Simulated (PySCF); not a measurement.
## How the method changes the constants of BeAt

State: ²Σ⁺ (doublet), unpaired electrons σ ↑. Set-up: PySCF, scalar-relativistic core potentials, basis sets Be cc-pVDZ, At cc-pVDZ-PP with ECP60. De refers to Be + At in their high-spin ground configurations, without counterpoise correction. The functionals are run spin-unrestricted. A positive dipole means Be(−)At(+).

```tsv
Level	Re (Å)	ωe (cm⁻¹)	De (eV)	μ (D)
UHF	2.300	573	2.01	-0.87
UHF-MP2	2.284	588	2.41	n/a
UHF-SCS-MP2	2.289	581	2.18	n/a
UHF-CCSD	2.288	579	1.93	n/a
UHF-CCSD(T)	2.288	579	2.01	n/a
PBE	2.294	557	2.64	-0.14
PBEsol	2.286	564	2.82	-0.20
r²SCAN	2.291	565	2.74	-0.36
B3LYP	2.294	558	2.37	-0.36
PBE0	2.282	572	2.58	-0.34
M06	2.303	550	2.30	-0.06
ωB97X	2.300	555	2.27	-0.44
```

Q: Which functional lies closest to UHF-CCSD(T) in De, which farthest, and by how much do they differ from it?

A: Closest is ωB97X (+1.2 pm in Re, -4.1 % in ωe, +0.26 eV in De against UHF-CCSD(T) in the same basis), farthest PBEsol (-0.2 pm in Re, -2.6 % in ωe, +0.81 eV in De). CCSD(T) converges more slowly with the basis than the functionals do and binds too weakly in this one, so the order can change at the basis-set limit.

Q: What does a quarter of exact exchange do here, going from PBE to PBE0?

A: PBE0 less PBE: -1.2 pm in Re, +2.7 % in ωe, -0.06 eV in De. Exact exchange removes part of the self-interaction that spreads semilocal densities, and in most molecules shortens and stiffens the bond and lowers De.

Q: What does the step from GGA to meta-GGA do here, going from PBE to r²SCAN?

A: r²SCAN less PBE: -0.3 pm in Re, +1.4 % in ωe, +0.10 eV in De. 

Correlated steps freeze 4 core orbitals. Correlated levels converge slowly with the basis: in double zeta they bind strong bonds too weakly, by up to about 1 eV, and carry superposition errors of some tenths. These are scalar-relativistic numbers at best; spin–orbit coupling would shift them, the dissociation energy most. The state is the lowest determinant that a PBE0 search found; another state may lie lower at other levels.

The whole job (state search and all levels along the bond) took about 1.4 min on 1 thread of Intel Xeon Platinum 8488C (shared host), peak memory 0.4 GiB.
